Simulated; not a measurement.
Ga, 31 electrons, occupied as [Ar] 3d9 4s2 4p2 (not the ground configuration).

All-electron calculation, Dirac Kohn-Sham, BLYP, spin-unpolarised, spherical densities, finite nucleus; open shells are shared between the two j in proportion to 2j + 1; Fermi nuclear charge, rms radius 3.9973 fm. Program: a radial shooting solver on a logarithmic mesh with Libxc functionals.

Energy parts (eV):
total: -52889.457
kinetic: 53944.364
electron-nucleus: -127342.869
Hartree: 22562.692
exchange-correlation: -2053.645

Orbitals (lengths in bohr, moments of r in powers of bohr; <r^-3> diverges for s and p1/2; r(max) is where P^2 peaks):
orbital      occ.  eigenvalue (eV)  <r^-3>   r(max)       <r^4>     <r^2>
1s1/2           2        -10240.04       -  0.03178  0.00002599  0.003178
2s1/2           2        -1273.361       -   0.1825    0.005434   0.05593
2p1/2           2        -1128.683       -   0.1444    0.003843   0.04356
2p3/2           4        -1101.016   860.8   0.1473    0.004087   0.04507
3s1/2           2        -157.5716       -   0.5630      0.3784    0.4841
3p1/2           2        -110.7088       -   0.5590      0.4725    0.5211
3p3/2           4        -107.0022   116.2   0.5672      0.5028    0.5375
3d3/2         3.6         -28.2307   12.75   0.5238       1.379    0.7471
3d5/2         5.4         -27.7341   12.41   0.5265       1.419    0.7573
4s1/2           2         -11.2741       -    1.783       49.86     5.422
4p1/2    0.666667          -3.8889       -    2.225       202.9     10.23
4p3/2     1.33333          -3.7161   5.426    2.266       220.2     10.64

The highest occupied level is 4p3/2 at -3.716 eV. Summed over all electrons, <r^2> = 43.18 bohr^2, which gives a Langevin (diamagnetic) susceptibility term of -34.2 x 10^-6 cm^3/mol. The electron density at the nucleus is 2.827e+04 e/bohr^3. The density falls to 0.001 e/bohr^3 at r = 4.52 bohr.

Run time: the run behind this took 0.11 s of wall time on one thread (processor not recorded).
